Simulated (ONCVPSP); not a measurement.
**PBE ONCV dataset for nickel, scalar-relativistic all-electron reference.**

ONCVPSP 4.0.1 was run on this input:

```
# ATOM AND REFERENCE CONFIGURATION
# atsym  z   nc   nv     iexc    psfile
  Ni 28.00    5    1        4      upf
#
#   n    l    f
    1    0    2.00
    2    0    2.00
    2    1    6.00
    3    0    2.00
    3    1    6.00
    3    2    8.00
#
# PSEUDOPOTENTIAL AND OPTIMIZATION
# lmax
    2
#
#   l,   rc,      ep,       ncon, nbas, qcut
    0    1.50    0.33    3    8    3.40
    1    1.30    0.12    3    6    6.80
    2    1.40    0.00    4    8   11.90
#
# LOCAL POTENTIAL
# lloc, lpopt,  rc(5),   dvloc0
    4    5    1.00    4.00
#
# VANDERBILT-KLEINMAN-BYLANDER PROJECTORs
# l, nproj, debl
    0    2    0.30
    1    2    1.60
    2    2    0.90
#
# MODEL CORE CHARGE
# icmod, fcfact, rcfact
    0    0.00    0.00
#
# LOG DERIVATIVE ANALYSIS
# epsh1, epsh2, depsh
   -3.00    5.00    0.02
#
# OUTPUT GRID
# rlmax, drl
    6.00    0.01
#
# TEST CONFIGURATIONS
# ncnf
    4
# nvcnf
#   n    l    f
    2
    3    2    8.00
    4    0    2.00
#
    2
    3    2    8.00
    4    0    1.00
#
    1
    3    2    7.00
#
    1
    3    2    6.00
#
```

Command:

```bash
oncvpsp.x < Ni.dat > Ni.out
```

Resulting log (shortened: citation, most of the input echo, consistency checks and plot data are left out):

```
[... start of the log left out ...]
         0.00001     0.00027       90.71

Calculating optimized projector #   2

 for l=   0

    Fraction of norm inside rc  0.079577
    Optimizing pswf for qcut=   3.40 a_B^-1,  ecut=   5.76 Ha
    Residual kinetic energy error=  3.79D-03 Ha

    Energy error per electron        Cutoff
         Ha          eV             Ha
         0.01000     0.27211        4.90
         0.00100     0.02721       11.90
         0.00010     0.00272       47.19
         0.00001     0.00027      104.11

   Wellstate for l =  1  n =  5
     eigenvalue =   0.1200
     asymptotic potential =   0.6200
     half-point radius =  4.6967

   Wellstate for l =  1  n =  6
     eigenvalue =   1.7200
     asymptotic potential =   2.2200
     half-point radius =  3.6825

Calculating optimized projector #   1

 for l=   1

    Fraction of norm inside rc  0.031208
    Optimizing pswf for qcut=   6.81 a_B^-1,  ecut=  23.19 Ha
    Residual kinetic energy error=  2.43D-03 Ha
 ERROR pspot:  first pseudo wave function has node,          program will stop
 ERROR pspot: try changing psp parameters for this l
```

The run stopped because the optimised pseudo-wave of the first projector has a node, so the radial equation cannot be inverted for a potential.

The run took about 0.86 s on one core of a shared server CPU.
